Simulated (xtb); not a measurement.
Someone meant to run GFN2-xTB in xtb on Cl$_{2}$Mg, charge +1, doublet, geometry from GFN2-xTB (such geometries of metal compounds can be far from the true shape) (a state made from the parent by changing its charge; the spin is typed, not shown lowest), atoms displaced at random by about 0.06 Å a coordinate.

The xtb input:
```
$ xtb mol.xyz --gfn 2 --chrg 1 --uhf 1 --opt --alpb eter --json

# file mol.xyz
3

Mg     0.03073754     0.06587789     0.06198461
Cl    -0.01026831    -0.03106404    -2.19972798
Cl     0.01047706     0.10888463     2.14022118
```

The log (banner, timings and long lists left out):

```
   ID    Z sym.   atoms
    1   12 Mg     1
    2   17 Cl     2, 3

           -------------------------------------------------
          |                Calculation Setup                |
           -------------------------------------------------

########################################################################
[ERROR] Program stopped due to fatal error
-2- Could not setup defaults
-1- solv_model_loadInternalParam: solvent: 'eter' is not parametrized
########################################################################
```

**Question.** Why isn't this the intended calculation, and what should change?

**Answer.** The solvent name is misspelt. The program stops before any SCF cycle: `-1- solv_model_loadInternalParam: solvent: 'eter' is not parametrized`. Mend: a solvent from the ALPB list, or none as in the mended run.
```diff
-$ xtb mol.xyz --gfn 2 --chrg 1 --uhf 1 --opt --alpb eter --json
+$ xtb mol.xyz --gfn 2 --chrg 1 --uhf 1 --opt --json
```
The mended run converges to -9.19713 Eh.
